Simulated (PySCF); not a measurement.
Someone meant to run M06/6-31G* run with PySCF on AsF3, charge +1, doublet, at a GFN2-xTB geometry (a state made from the parent by changing its charge; the spin is typed, not shown lowest).

Here is a job for PySCF.
```python
from pyscf import gto, scf, dft

mol = gto.Mole()
mol.atom = '''
F 
As 1 1.694518
F  2 1.694518 1 98.291705
F  2 1.694518 1 98.291705 3 99.701488
'''
mol.basis = '6-31g*'
mol.charge = 1
mol.spin = 1
mol.verbose = 4
mol.build()

mf = dft.UKS(mol)
mf0 = mf
mf = mf0.density_fit(auxbasis='def2-universal-jkfit')
mf0.xc = 'm06'
mf.kernel()
```

The log (banner, timings and long lists left out):

```
PySCF version 2.14.0

[INPUT] verbose = 4
[INPUT] num. atoms = 4
[INPUT] num. electrons = 59
[INPUT] charge = 1
[INPUT] spin (= nelec alpha-beta = 2S) = 1
[INPUT] symmetry False subgroup None
[INPUT] Mole.unit = angstrom
[INPUT] Symbol           X                Y                Z      unit          X                Y                Z       unit  Magmom
[INPUT]  1 F      0.000000000000   0.000000000000   0.000000000000 AA    0.000000000000   0.000000000000   0.000000000000 Bohr   0.0
[INPUT]  2 As     1.694518000000   0.000000000000   0.000000000000 AA    3.202174933146   0.000000000000   0.000000000000 Bohr   0.0
[INPUT]  3 F      1.938889424072   0.000000000000   1.676804657502 AA    3.663969997312   0.000000000000   3.168701567074 Bohr   0.0
[INPUT]  4 F      1.938889424072  -1.652824830043  -0.282566701176 AA    3.663969997312  -3.123386260663  -0.533973677144 Bohr   0.0

nuclear repulsion = 328.412457287418
number of shells = 30
number of NR pGTOs = 176
number of NR cGTOs = 74
basis = 6-31g*
ecp = {}

******** <class 'pyscf.df.df_jk.DFUKS'> ********
method = DFUKS
initial guess = minao
damping factor = 0
level_shift factor = 0
DIIS = <class 'pyscf.scf.diis.CDIIS'>
diis_start_cycle = 1
diis_space = 8
diis_damp = 0
SCF conv_tol = 1e-09
SCF conv_tol_grad = None
SCF max_cycles = 50
direct_scf = False
number electrons alpha = 30  beta = 29
XC library pyscf.dft.libxc version 7.1.2
    S. Lehtola, C. Steigemann, M. J. T. Oliveira, and M. A. L. Marques,  SoftwareX 7, 1–5 (2018)
XC functionals = LDA,VWN
    P. A. M. Dirac,  Math. Proc. Cambridge Philos. Soc. 26, 376 (1930)
    F. Bloch,  Z. Phys. 57, 545 (1929)
    S. H. Vosko, L. Wilk, and M. Nusair,  Can. J. Phys. 58, 1200 (1980)
radial grids:
    Treutler-Ahlrichs [JCP 102, 346 (1995); DOI:10.1063/1.469408] (M4) radial grids

becke partition: Becke, JCP 88, 2547 (1988); DOI:10.1063/1.454033
pruning grids: <function nwchem_prune>
grids dens level: 3
symmetrized grids: False
atomic radii adjust function: <function treutler_atomic_radii_adjust>
small_rho_cutoff = 0
Set gradient conv threshold to 3.16228e-05
tot grids = 63216
init E= -2529.65924597092

cycle= 1 E= -2529.36106644096  delta_E= 0.298  |g|= 0.731  |ddm|= 1.74
cycle= 2 E= -2527.87476967087  delta_E= 1.49  |g|= 2.11  |ddm|= 2.48
cycle= 3 E= -2529.56361443492  delta_E= -1.69  |g|= 0.129  |ddm|= 1.96
cycle= 4 E= -2529.56352568715  delta_E= 8.87e-05  |g|= 0.101  |ddm|= 0.134
cycle= 5 E= -2529.56703613495  delta_E= -0.00351  |g|= 0.00928  |ddm|= 0.063
cycle= 6 E= -2529.56707982201  delta_E= -4.37e-05  |g|= 0.00187  |ddm|= 0.0131
cycle= 7 E= -2529.56708173533  delta_E= -1.91e-06  |g|= 0.00063  |ddm|= 0.00289
cycle= 8 E= -2529.5670814364  delta_E= 2.99e-07  |g|= 0.00109  |ddm|= 0.00142
cycle= 9 E= -2529.5670819035  delta_E= -4.67e-07  |g|= 6.37e-05  |ddm|= 0.000947
cycle= 10 E= -2529.56708190581  delta_E= -2.31e-09  |g|= 9.46e-06  |ddm|= 9.91e-05
cycle= 11 E= -2529.56708190587  delta_E= -6.14e-11  |g|= 3.59e-06  |ddm|= 1.59e-05
Extra cycle  E= -2529.56708190581  delta_E= 5.68e-11  |g|= 1.41e-05  |ddm|= 1.49e-05
converged SCF energy = -2529.56708190581  <S^2> = 0.75098654  2S+1 = 2.0009863
```

Task: Find the mistake and give the fix.

Result: xc was set on the first object after density_fit() had made a second one. The run ends without an error, but with the wrong result: -2529.56708 Eh against -2534.58939 Eh for the correct input (5.02 Eh). Signs: functional in use LDA,VWN in place of m06. Mend: set xc ahead of density_fit(), or leave density fitting out, as in the corrected input below, which gave the M06 energy quoted.
```diff
 mf = dft.UKS(mol)
-mf0 = mf
-mf = mf0.density_fit(auxbasis='def2-universal-jkfit')
-mf0.xc = 'm06'
+mf.xc = 'm06'
 mf.kernel()
```
